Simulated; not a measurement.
These are the eigenvalues of the occupied orbitals of an atom or ion with whole-number occupations (Ry). Method: scalar-relativistic Kohn-Sham, PBE, spin-polarised, spherical densities, point nucleus; computed with a radial shooting solver on a logarithmic mesh with Libxc functionals.

orbital  eigenvalue
1s down   -8763.903
1s up     -8763.902
2s up     -1645.964
2s down   -1645.964
2p up     -1361.213
2p down   -1361.212
3s up     -417.5808
3s down   -417.5489
3p up     -338.7993
3p down   -338.7660
3d up     -271.8803
3d down   -271.8545
4s up     -107.6341
4s down   -107.6132
4p up     -81.92684
4p down   -81.90973
4d up     -56.53987
4d down   -56.52119
4f up     -29.77688
4f down   -29.74648
5s up     -24.61494
5s down   -24.50976
5p up     -16.65569
5p down   -16.51313
5d up      -8.40843
5d down    -8.22591
6s up      -4.50484
6s down    -4.30331
6p up      -2.62655
6p down    -2.46699
5f up      -1.12086

Which element is it, and in what charge state? The configuration may be excited. Open shells, if any, are filled with parallel spins first.

Answer. Z = 93, neptunium, charge +2: Np2+ in [Rn] 5f5. The list shows which subshells hold electrons but not how many an open one holds; the 1s level, -4382 hartree, gives Z - s = 93.6 by -(Z - s)^2/2, which with screening and relativity narrows Z to a few neighbours, and the depths of the outer levels then fix element, charge and occupations together.

The calculation behind this took 0.37 s on one thread (processor not recorded).
